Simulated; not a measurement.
Correlation energies from several functionals, in hartree. Species: Ac3+ [Rn]; W62+ [Ne] 3s2; P [Ne] 3s2 3p3. Method: non-relativistic Kohn-Sham, PBE, spin-polarised, spherical densities, point nucleus; computed with a radial shooting solver on a logarithmic mesh with Libxc functionals. Every spin shell is full or empty, so the densities are truly spherical. Functionals are evaluated on that one density, not self-consistently.

functional	Ac3+	W62+	P
PW92	-9.1867	-1.6376	-1.1127
VWN5	-9.2230	-1.6421	-1.1184
Wigner	-4.6735	-0.66969	-0.68831
Chachiyo	-9.0911	-1.6299	-1.0902
PBE	-5.4263	-0.51084	-0.52490
LYP	-4.7394	-0.61737	-0.56727
PW91	-5.8217	-0.65130	-0.57626
OP (B88)	-4.6595	-0.61214	-0.54324
TPSS	-5.4239	-0.51616	-0.53001
r2SCAN	-5.4690	-0.54145	-0.52818
B95	-6.7839	-0.89897	-0.60086
Tao-Mo	-5.3099	-0.47406	-0.47855

Cost: 3 timed runs behind this needed 0.07 to 0.21 s of wall time each, on one thread (processor not recorded).
